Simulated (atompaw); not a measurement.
## Varying the PAW (atompaw) potential for S

Base potential:

* Element: sulfur
* Generator: atompaw 4.2.0.5
* Type: PAW
* Functional: PBEsol
* Relativity: scalar-relativistic
* Frozen core: [Ne]
* Valence charge: 6
* Reference configuration: 3s1 3p5
* Partial waves: 3s (bound): rc 1.55 bohr; 3s channel at 0.15 Ry: rc 1.55 bohr; 3p (bound): rc 1.55 bohr; 3p channel at 0.25 Ry: rc 1.40 bohr; 3d channel at 0.25 Ry: rc 1.55 bohr
* Local potential: troulliermartins scheme with l = 3 at 0 Ry, radius 1.50 bohr
* Core correction: smooth core density matched at 1.50 bohr
* Augmentation charge: besselshape compensation charge, radius 1.50 bohr; PAW radius 1.55 bohr; waves and projectors: custom polynom vanderbiltortho

All-electron outer shells of the reference configuration (PBEsol, scalar-relativistic, ld1.x):

```
shell  level (eV)  outermost node (bohr)  outermost maximum (bohr)
   2s     -212.68                   0.13                      0.39
   2p     -157.74                      –                      0.33
   3s      -17.87                   0.60                      1.40
   3p       -7.53                   0.58                      1.59
```

Cutoffs, loose and tight: the cutoffs (Ry, on a coarse ladder) from which the occupation-weighted sum of valence levels, in a spherical-Bessel basis at the reference potential, stays within 10 and 1 mRy of its value at 400 Ry. They see the waves, projectors and local potential, not the compensation charge or the core. A dash means not determined.

A true bound ghost makes a file unfit for plane-wave use even where its test errors are small: the radial tests pick states by their node count and pass the ghost by.

| change | outcome | cutoff, loose | cutoff, tight | bound ghosts |
| --- | --- | --- | --- | --- |
| base | generated | 18 Ry | 40 Ry | s |
| wave 3s channel at 0.15 Ry: rc 1.55 bohr becomes 3s channel at 0.15 Ry: rc 0.80 bohr | failed: atompaw: The overlap operator has at least one negative eigenvalue! | – | – | – |
| wave 3s channel at 0.15 Ry: rc 1.55 bohr becomes 3s channel at 0.15 Ry: rc 0.88 bohr | failed: atompaw: The overlap operator has at least one negative eigenvalue! | – | – | – |
| wave 3s channel at 0.15 Ry: rc 1.55 bohr becomes 3s channel at 0.15 Ry: rc 1.06 bohr | failed: atompaw: The overlap operator has at least one negative eigenvalue! | – | – | – |
| wave 3s channel at 0.15 Ry: rc 1.55 bohr becomes 3s channel at 0.15 Ry: rc 1.12 bohr | failed: atompaw: The overlap operator has at least one negative eigenvalue! | – | – | – |
| wave 3s channel at 0.15 Ry: rc 1.55 bohr becomes 3s channel at 0.15 Ry: rc 1.18 bohr | failed: atompaw: The overlap operator has at least one negative eigenvalue! | – | – | – |
| wave 3s channel at 0.15 Ry: rc 1.55 bohr becomes 3s channel at 0.15 Ry: rc 1.30 bohr | failed: atompaw: The overlap operator has at least one negative eigenvalue! | – | – | – |
| wave 3s channel at 0.15 Ry: rc 1.55 bohr becomes 3s channel at 0.15 Ry: rc 1.36 bohr | generated | 21 Ry | 30 Ry | none |
| wave 3s channel at 0.15 Ry: rc 1.55 bohr becomes 3s channel at 0.15 Ry: rc 1.44 bohr | generated | 21 Ry | 30 Ry | none |
| wave 3s channel at 0.15 Ry: rc 1.55 bohr becomes 3s channel at 0.15 Ry: rc 1.52 bohr | generated | 21 Ry | 30 Ry | none |

Q: What comes out with this change to the base: wave 3s channel at 0.15 Ry: rc 1.55 bohr becomes 3s channel at 0.15 Ry: rc 0.98 bohr?

A: outcome: generated; cutoff, loose: 18 Ry; cutoff, tight: 30 Ry; bound ghosts: s.

Cost: 11 timed runs behind this (6 unconverged or failed) lasted 2.3 to 4.2 s of wall time each (median 3.2 s), on one thread (processor not recorded).
